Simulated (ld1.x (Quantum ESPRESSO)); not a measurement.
Pseudopotential generation for antimony (Sb): TM, PBE, scalar-relativistic.

Input for ld1.x (Quantum ESPRESSO) 7.5:

```
&input
   title='Sb', zed=51., rel=1, dft='PBE', iswitch=3,
   config='[Kr] 4d10 5s2 5p3',
   nld=3, rlderiv=1.95, eminld=-4.0, emaxld=5.0, deld=0.02
 /
 &inputp
   pseudotype=2, tm=.true., lloc=-2, rcloc=1.70,
   nlcc=.false.,
   file_pseudopw='Sb.UPF', file_wfcaegen='ae.wfc', file_wfcncgen='nc.wfc', file_beta='beta', file_chi='chi'
 /
3
5S  1  0   2.00   0.00  1.50  1.50  0.0
5P  2  1   3.00   0.00  1.80  1.80  0.0
4D  3  2  10.00   0.00  1.50  1.50  0.0
 &test
   configts(1)='4d10 5s2 5p3'
 /
```

Command:

```bash
ld1.x < Sb.in > Sb.out
```

Output (shortened: banner, matrices, multipoles, cross overlaps and the repeated all-electron block are left out):

```
Program LD1 v.7.5
     --------------------------- All-electron run ----------------------------

     Sb
     scalar relativistic calculation

     atomic number is 51.00
     dft =PBE   lsd =0 sic =0 latt =0  beta=0.20 tr2=1.0E-14
     Exchange-correlation= PBE
                           (   1   4   3   4   0   0   0)
     mesh =1243 r(mesh) =  98.80758 a.u. xmin = -7.00 dx = 0.01250
     1 Ry =  13.60569312 eV, c = 137.03599908

     n l     nl                  e(Ry)          e(Ha)          e(eV)
     1 0     1S 1( 2.00)     -2227.4355     -1113.7177    -30305.8032
     2 0     2S 1( 2.00)      -338.9497      -169.4749     -4611.6462
     2 1     2P 1( 6.00)      -304.2841      -152.1420     -4139.9956
     3 0     3S 1( 2.00)       -66.4523       -33.2262      -904.1302
     3 1     3P 1( 6.00)       -55.1533       -27.5766      -750.3986
     4 0     4S 1( 2.00)       -10.9391        -5.4696      -148.8341
     4 1     4P 1( 6.00)        -7.4812        -3.7406      -101.7871
     3 2     3D 1(10.00)       -37.9157       -18.9579      -515.8696
     4 2     4D 1(10.00)        -2.4628        -1.2314       -33.5079
     5 0     5S 1( 2.00)        -0.9430        -0.4715       -12.8305
     5 1     5P 1( 3.00)        -0.3548        -0.1774        -4.8278

     final scf error:  9.3E-15 reached in  25 iterations

     Etot =  -12962.908074 Ry,   -6481.454037 Ha, -176369.349231 eV

     Ekin =   13558.029935 Ry,    6779.014967 Ha,  184466.394641 eV
     Encl =  -31351.634012 Ry,  -15675.817006 Ha, -426560.711266 eV
     Eh   =    5170.905808 Ry,    2585.452904 Ha,   70353.757593 eV
     Exc  =    -340.209805 Ry,    -170.104902 Ha,   -4628.790199 eV

     normalization and overlap integrals

     s(1S/1S) =  1.000000  <r> =   0.0284  <r2> =    0.0011  r(max) =   0.0184
     s(2S/2S) =  1.000000  <r> =   0.1226  <r2> =    0.0177  r(max) =   0.1034
     s(2P/2P) =  1.000000  <r> =   0.1071  <r2> =    0.0140  r(max) =   0.0826
     s(3S/3S) =  1.000000  <r> =   0.3305  <r2> =    0.1249  r(max) =   0.2991
     s(3P/3P) =  1.000000  <r> =   0.3288  <r2> =    0.1254  r(max) =   0.2918
     s(4S/4S) =  1.000000  <r> =   0.7908  <r2> =    0.7072  r(max) =   0.7266
     s(4P/4P) =  1.000000  <r> =   0.8523  <r2> =    0.8293  r(max) =   0.7639
     s(3D/3D) =  1.000000  <r> =   0.3054  <r2> =    0.1106  r(max) =   0.2449
     s(4D/4D) =  1.000000  <r> =   1.0302  <r2> =    1.2548  r(max) =   0.8442
     s(5S/5S) =  1.000000  <r> =   2.2266  <r2> =    5.6485  r(max) =   1.9025
     s(5P/5P) =  1.000000  <r> =   2.9196  <r2> =    9.9411  r(max) =   2.3530

     ------------------------ End of All-electron run ------------------------

     --------------------- Generating NC pseudopotential ---------------------

      Generating local potential from pseudized AE potential:
      Matching radius rcloc =   1.7000
      Enforcing V''(0)=0 (lloc=-2)

      Local pseudo, rcloc= 1.679 Estimated cut-off energy=    11.54 Ry

      Wfc   5S  rcut= 1.482  Using Troullier-Martins method

      Wfc   5P  rcut= 1.810  Using Troullier-Martins method

      Wfc   4D  rcut= 1.482  Using Troullier-Martins method

     ------------------- End of pseudopotential generation -------------------

     Computing logarithmic derivative in   1.93856
     Computing logarithmic derivative in   1.93856
     Computing the partial wave expansion
     R is outside the sphere for l=    0 j= 0.00
     R is outside the sphere for l=    1 j= 0.00
     R is outside the sphere for l=    2 j= 0.00

     ---------------------- Testing the pseudopotential ----------------------

     Sb
     scalar relativistic calculation

     atomic number is 51.00   valence charge is 15.00
     dft =PBE   lsd =0 sic =0 latt =0  beta=0.20 tr2=1.0E-14
     mesh =1243 r(mesh) =  98.80758 xmin = -7.00 dx = 0.01250

     n l     nl             e AE (Ry)        e PS (Ry)    De AE-PS (Ry)
     3 2     4D   1(10.00)       -2.46278       -2.46280        0.00001
     1 0     5S   1( 2.00)       -0.94302       -0.94302       -0.00001
     2 1     5P   1( 3.00)       -0.35484       -0.35483       -0.00000

     eps = 8.8E-15  iter =  7

     Etot =  -12962.908074 Ry,   -6481.454037 Ha, -176369.349231 eV
     Etotps =  -160.836920 Ry,     -80.418460 Ha,   -2188.297782 eV

     Ekin =     114.111212 Ry,      57.055606 Ha,    1552.562132 eV
     Encl =    -326.099186 Ry,    -163.049593 Ha,   -4436.805458 eV
     Ehrt =     138.669049 Ry,      69.334525 Ha,    1886.688530 eV
     Ecxc =     -18.061943 Ry,      -9.030971 Ha,    -245.745252 eV
     Epseu=     -69.456052 Ry,     -34.728026 Ha,    -944.997734 eV

     ---------------------- End of pseudopotential test ----------------------
```

Generation and configuration tests took about 1.6 s on one core of a shared server CPU.
